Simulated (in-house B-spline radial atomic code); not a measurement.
Ionisation energies along the 92-electron series, configuration [Rn] 5f6, as differences of self-consistent energies. Dirac energy differences include first-order Breit, QED and recoil terms. NIST's values go from ground level to ground level; the uncertainty of those that are theory runs from under 0.1 % in few-electron ions to several per cent in heavy many-electron ones. Computed with a B-spline radial code for spherical atoms: Dirac-Hartree-Fock, average of the configuration, finite nuclei.

For ions that NIST doesn't list, the configuration is carried over from the isoelectronic series.

```csv
ion,configuration after,ionisation energy (eV),IE/(q+1)² (eV),Breit and QED recoil part (eV),tabulated value (eV),tabulated kind,computed minus tabulated (eV)
Pu2+,[Rn] 5f5,18.3,2.0294,0.10861,21.1,semi-empirical,-2.8
Am3+,[Rn] 5f5,33.8,2.1124,0.13697,36.8,semi-empirical,-3.0
Cm4+,[Rn] 5f5,51.3,2.0532,0.15822,51,tabulated theory,0.3
Bk5+,[Rn] 5f5,70.6,1.9613,0.17557,70.1,tabulated theory,0.5
Cf6+,[Rn] 5f5,91.5,1.8669,0.19036,91,tabulated theory,0.5
Es7+,[Rn] 5f5,113.9,1.7789,0.20324,112.9,tabulated theory,1.0
Fm8+,[Rn] 5f5,137.7,1.6995,0.21456,136,tabulated theory,1.7
Md9+,[Rn] 5f5,162.9,1.6285,0.22455,162,tabulated theory,0.9
No10+,[Rn] 5f5,189.4,1.5651,0.23333,187,tabulated theory,2.4
Lr11+,[Rn] 5f5,217.2,1.5085,0.24098,216,tabulated theory,1.2
Rf12+,[Rn] 5f5,246.3,1.4577,0.24757,244,tabulated theory,2.3
Db13+,[Rn] 5f5,276.7,1.4119,0.25312,274,tabulated theory,2.7
Sg14+,[Rn] 5f5,308.4,1.3704,0.25766,306,tabulated theory,2.4
Bh15+,[Rn] 5f5,341.2,1.3328,0.26119,337,tabulated theory,4.2
Hs16+,[Rn] 5f5,375.3,1.2984,0.26373,371,tabulated theory,4.3
Mt17+,[Rn] 5f5,410.5,1.267,0.26522,406,tabulated theory,4.5
Ds18+,[Rn] 5f5,446.9,1.2381,0.26569,442,tabulated theory,4.9
Rg19+,[Rn] 5f5,484.5,1.2114,0.26513,-,-,-
Cn20+,[Rn] 5f5,523.3,1.1867,0.26345,-,-,-
Fl22+,[Rn] 5f5,604.3,1.1424,0.25666,-,-,-
Mc23+,[Rn] 5f5,646.6,1.1225,0.25146,-,-,-
Lv24+,[Rn] 5f5,689.9,1.1039,0.24497,-,-,-
Ts25+,[Rn] 5f5,734.4,1.0864,0.23716,-,-,-
Og26+,[Rn] 5f5,780.0,1.07,0.22797,-,-,-
```

Where a p, d or f electron is removed, the computed value is a mean over both j, so part of the spin-orbit splitting enters the gap to the tabulated one, beside averaging over terms, missing correlation and the tabulated value's own uncertainty.

Run times: 48 timed runs behind this took 0.88 to 2.7 s of wall time each (median 1.7 s), on one thread (processor not recorded).
